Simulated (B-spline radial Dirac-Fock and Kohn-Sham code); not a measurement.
Form factor and incoherent scattering function of Ts

System: atomic tennessine, configuration [Rn] 5f14 6d10 7s2 7p5 (predicted ground configuration).

Level of theory: Dirac-Fock densities; a radial finite-basis atomic code. f₀ is the Fourier transform of the spherical electron density, S the Waller-Hartree incoherent function, and s = sin θ/λ. The electron scattering factor follows from the Mott-Bethe formula f_e = 0.023934 Å⁻¹·(Z − f₀)/s².

```
s (Å⁻¹)       f₀        S  f_e (Å)
      0  117.000    0.000        –
   0.05  115.272    1.911   16.538
    0.1  110.936    5.703   14.514
   0.15  105.492    9.591   12.241
    0.2   99.884   13.397   10.241
   0.25   94.474   16.946    8.626
    0.3   89.375   20.169    7.346
   0.35   84.622   23.176    6.326
    0.4   80.219   26.042    5.502
   0.45   76.153   28.767    4.828
    0.5   72.404   31.332    4.269
    0.6   65.752   36.032    3.407
    0.7   60.057   40.304    2.781
    0.8   55.147   44.207    2.313
    0.9   50.894   47.754    1.953
      1   47.203   51.006    1.671
    1.1   43.994   54.025    1.444
    1.2   41.198   56.846    1.260
    1.4   36.576   61.967    0.982
    1.6   32.859   66.533    0.787
    1.8   29.688   70.606    0.645
      2   26.858   74.131    0.539
    2.5   20.942   80.760    0.368
      3   16.808   85.688    0.266
    3.5   14.271   89.937    0.201
      4   12.675   93.644    0.156
      5   10.315   99.237    0.102
      6    8.237  102.909    0.072
```

f₀ starts at the number of electrons, 117, and has fallen to half at s ≈ 0.73 Å⁻¹. The sum of ⟨r²⟩ over the electrons is 98.59 bohr². It fixes the forward electron scattering factor, f_e(0) = (a₀/3)Σ⟨r²⟩ = 17.390 Å.

Values without a named source are computed, but for edge energies of neutral atoms, which are taken from tables.
